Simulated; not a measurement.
Reaction (formal exchange of groups at the Si–Si bond): `C[SiH]([SiH3])BN` + `CCF` → `FCC[SiH3]` + `C[SiH2]BN`

Isolated molecules relaxed with PBE0-D4/def2-TZVP; ΔE leaves out vibrations. CBS: MP2 limit from def2 TZ/QZ plus the TZ coupled-cluster correction, frozen cores. Functionals use def2-TZVPP. B3LYP here is the variant with VWN-RPA as its local correlation; programs differ in this. One conformer a species, not always the lowest.

| level | ΔE (kcal/mol) |
| --- | --- |
| r2SCAN-D4 | 5.5 |
| B3LYP-D4 | 4.8 |
| B2PLYP | 3.7 |
| r2SCAN | 5.3 |
| PBE0 | 6.2 |
| SCS-MP2/def2-TZVPP | 2.6 |
| CCSD/def2-TZVPP | 3.6 |
| CCSD(T)/def2-TZVPP | 3.9 |

Task: What does CCSD(T)/CBS give? (Best estimate.)

Result: The calculation gave: +4.1 kcal/mol. The listed levels differ from it by 1.4, 0.7, -0.4, 1.2, 2.1, -1.5, -0.5, -0.2 kcal/mol.

Largest T1 diagnostic among the species: 0.013.

From PBE to PBE0 (25 % exact exchange), in def2-TZVPP and without D4, ΔE moves by −0.7 kcal/mol. In def2-TZVPP, CCSD(T) changes the Hartree–Fock value by +1.9 kcal/mol (the triples alone add +0.4 kcal/mol) and MP2 changes it by +1.1 kcal/mol.

CCSD(T)/CBS has its own doubt, a few kJ/mol and more with outer-core shells, so smaller differences from it don't rank the levels.

Wall times of runs on species here (8 to 15 atoms): PBE0-D4/def2-TZVPP single point (4 runs), 1.6 to 4.2 s each; CCSD(T)/def2-TZVPP single point (4 runs), 9.5 s to 16 min each. They ran on 2 to 4 threads of Arm Neoverse V1 or Arm Neoverse V2 (where recorded). Some hosts were shared, so the times are rough. The program was a development build.
